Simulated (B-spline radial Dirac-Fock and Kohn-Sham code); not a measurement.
## Pa³⁴⁺: scattering cross sections and density moments

System: protactinium as Pa³⁴⁺, configuration [Kr] 4d10 4f11.

These are calculated numbers from a B-spline atomic structure program; the model is configuration-average Dirac-Fock orbitals.

- Sum of ⟨r⟩: 12.90 bohr
- Sum of ⟨r²⟩: 4.287 bohr²
- Sum of ⟨1/r⟩: 728.76 per bohr
- Langevin diamagnetic susceptibility: -3.40 × 10⁻⁶ cm³/mol
- Lamb shielding (α²/3)Σ⟨1/r⟩: 12940 ppm

Coherent scattering is the Thomson cross section weighted by f₀², without anomalous dispersion; incoherent scattering is Klein-Nishina weighted by S. The Lamb formula is the non-relativistic shielding expression. Electron correlation is left out. A dash stands where the photon energy is too low for the impulse approximation behind that column.

| hν (keV) | coherent (b) | incoherent (b) | incoherent per electron (b) |
| --- | --- | --- | --- |
| 1 | 2154 | – | – |
| 2 | 2131 | – | – |
| 5 | 1981 | – | – |
| 8.0478 | 1744 | – | – |
| 20 | 867.1 | 8.977 | 0.157 |
| 50 | 265.6 | 17.62 | 0.309 |
| 100 | 89.08 | 20.96 | 0.368 |
| 1000 | 1.336 | 11.82 | 0.207 |

Incoherent scattering overtakes coherent scattering between 100 and 1000 keV.
